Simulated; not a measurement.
Results of a calculation; reference values are marked as such.
Ir+, 76 electrons, occupied as [Xe] 4f14 5d7.5 6s0.5 (fractional occupations, a model configuration).

Level of theory: scalar-relativistic Kohn-Sham, RPBE, spin-polarised, spherical densities, finite nucleus; open shells are filled with parallel spins first (spin-orbit coupling, left out, can overturn this in heavy ions); Fermi nuclear charge, rms radius 5.4032 fm (a radial shooting solver on a logarithmic mesh with Libxc functionals).

Energy parts (hartree):
part                       energy
total                 -17824.3378
kinetic                19807.8198
electron-nucleus      -44203.1492
Hartree                 6917.4438
exchange-correlation    -346.4523

Orbitals (lengths in bohr, moments of r in powers of bohr; <r^-3> diverges for s and p1/2; r(max) is where P^2 peaks):
| orbital | occ. | eigenvalue (hartree) | <r> | <r^4> | r(max) | <r^-3> |
|---|---|---|---|---|---|---|
| 1s up | 1 | -2796.976 | 0.01744 | 4.811e-07 | 0.01082 | - |
| 1s down | 1 | -2796.975 | 0.01744 | 4.811e-07 | 0.01082 | - |
| 2s up | 1 | -489.5232 | 0.07362 | 0.00007124 | 0.06230 | - |
| 2s down | 1 | -489.5177 | 0.07362 | 0.00007124 | 0.06230 | - |
| 2p up | 3 | -425.3970 | 0.06624 | 0.00005702 | 0.05138 | 23040 |
| 2p down | 3 | -425.3925 | 0.06624 | 0.00005702 | 0.05138 | 23040 |
| 3s up | 1 | -114.6844 | 0.1905 | 0.002591 | 0.1756 | - |
| 3s down | 1 | -114.6824 | 0.1905 | 0.002591 | 0.1756 | - |
| 3p up | 3 | -95.92421 | 0.1913 | 0.002822 | 0.1745 | 5218 |
| 3p down | 3 | -95.92198 | 0.1913 | 0.002822 | 0.1745 | 5218 |
| 3d up | 5 | -75.25169 | 0.1733 | 0.002173 | 0.1421 | 657.5 |
| 3d down | 5 | -75.24774 | 0.1733 | 0.002173 | 0.1421 | 657.5 |
| 4s up | 1 | -24.65918 | 0.4233 | 0.05916 | 0.3972 | - |
| 4s down | 1 | -24.65391 | 0.4234 | 0.05916 | 0.3973 | - |
| 4p up | 3 | -18.50427 | 0.4505 | 0.07898 | 0.4174 | 1238 |
| 4p down | 3 | -18.49942 | 0.4505 | 0.07895 | 0.4175 | 1237 |
| 4d up | 5 | -10.93753 | 0.4784 | 0.1120 | 0.4262 | 135.2 |
| 4d down | 5 | -10.93189 | 0.4783 | 0.1118 | 0.4263 | 135.2 |
| 4f up | 7 | -2.52961 | 0.5361 | 0.2689 | 0.3951 | 24.96 |
| 4f down | 7 | -2.52050 | 0.5347 | 0.2633 | 0.3951 | 25.02 |
| 5s up | 1 | -3.86131 | 0.9812 | 1.709 | 0.8923 | - |
| 5s down | 1 | -3.82052 | 0.9777 | 1.682 | 0.8903 | - |
| 5p up | 3 | -2.28422 | 1.139 | 3.300 | 1.006 | 194.8 |
| 5p down | 3 | -2.23121 | 1.134 | 3.237 | 1.003 | 197.8 |
| 5d up | 5 | -0.55005 | 1.689 | 21.74 | 1.309 | 10.70 |
| 5d down | 2.5 | -0.48262 | 1.705 | 23.97 | 1.300 | 10.77 |
| 6s up | 0.5 | -0.49603 | 2.716 | 108.6 | 2.328 | - |
| 6s down | 0 | -0.44373 | 2.815 | 127.3 | 2.373 | - |

The highest occupied level is 5d down at -13.133 eV. Spin moment in Bohr magnetons: 3. The spin density at the nucleus is 54.36 e/bohr^3 (1s 0.14, 2s -1.22, 3s 0.10, 4s 1.56, 5s -12.85, 6s 66.64).

Time and hardware: the run behind this took 0.4 s of wall time on one thread of Arm Neoverse N1. The host was shared with other jobs, which can slow a run.
